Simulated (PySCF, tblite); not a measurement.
Isomers of C5H11OP. Level: GFN2-xTB in tblite, geometry and Hessian alike; calculated harmonic values, unscaled, isolated species. The method is semi-empirical: single wavenumbers can be off by several per cent or more. Modes of hydrogen on phosphorus can be 10 to 20 % off. One conformer each.

Electronic energies: PBE0/pcSseg-1 single points on the GFN2-xTB geometries (PySCF, gas phase).

| SMILES | electronic energy, lowest = 0 (kJ/mol) |
| --- | --- |
| CC(C)P1(=O)CC1 | 70.1 |
| C=CCP(C)(C)=O | 0.0 |
| CC[P@H](=O)C1CC1 | 48.3 |
| C=CP(C)COC | 157.4 |
| C/C=P\CCCO | 132.9 |
| OCPC1CCC1 | 152.9 |

How do GFN2-xTB zero-point energies change the relative energies?

| SMILES | ZPE (kJ/mol) | of it from modes above 1550 cm⁻¹ | electronic (kJ/mol) | with ZPE, lowest = 0 (kJ/mol) | lowest mode (cm⁻¹) | rings |
| --- | --- | --- | --- | --- | --- | --- |
| C=CCP(C)(C)=O | 385.0 | 209.4 | 0.0 | 0.0 | 46 | 0 |
| CC[P@H](=O)C1CC1 | 391.9 | 195.2 | 48.3 | 55.1 | 39 | 1 |
| CC(C)P1(=O)CC1 | 394.3 | 199.4 | 70.1 | 79.4 | 37 | 1 |
| C/C=P\CCCO | 395.0 | 198.7 | 132.9 | 142.8 | 47 | 0 |
| OCPC1CCC1 | 393.7 | 194.7 | 152.9 | 161.6 | 57 | 1 |
| C=CP(C)COC | 385.1 | 205.9 | 157.4 | 157.5 | 25 | 0 |

The zero-point energies span 10.0 kJ/mol, from `C=CCP(C)(C)=O` to `C/C=P\CCCO`. The lowest isomer stays, but the order above it changes.

And how do the electronic energies of GFN2-xTB itself compare?

`C=CCP(C)(C)=O` 21.0; `CC[P@H](=O)C1CC1` 0.0; `CC(C)P1(=O)CC1` 71.0; `C/C=P\CCCO` 208.7; `OCPC1CCC1` 165.8; `C=CP(C)COC` 225.5 kJ/mol, lowest = 0. Against the energies above, taken from the same isomer `C=CCP(C)(C)=O`, the largest difference is 69.3 kJ/mol.

What do entropy and thermal enthalpy add at 298.15 K and 1 bar (rigid rotor, harmonic oscillator, one conformer each)?

| SMILES | point group | symmetry number | S (J/(mol K)) | H − H(0) (kJ/mol) | ZPE + H − H(0) − TS (kJ/mol) |
| --- | --- | --- | --- | --- | --- |
| C=CCP(C)(C)=O | C1 | 1 | 405.0 | 28.70 | 293.0 |
| CC[P@H](=O)C1CC1 | C1 | 1 | 390.2 | 25.91 | 301.4 |
| CC(C)P1(=O)CC1 | C1 | 1 | 385.4 | 26.23 | 305.6 |
| C/C=P\CCCO | C1 | 1 | 403.2 | 27.46 | 302.2 |
| OCPC1CCC1 | C1 | 1 | 385.8 | 25.12 | 303.8 |

Not tabulated: `C=CP(C)COC` (lowest mode only 25 cm⁻¹).

Wall-clock times with 18 atoms in the input, where recorded: PBE0/pcSseg-1 NMR shielding in PySCF (6 runs), 24 to 85 s each. They ran on one thread of Arm Neoverse V1 or Arm Neoverse V2 (where recorded). The times give a sense of scale. Some hosts were shared with other jobs.
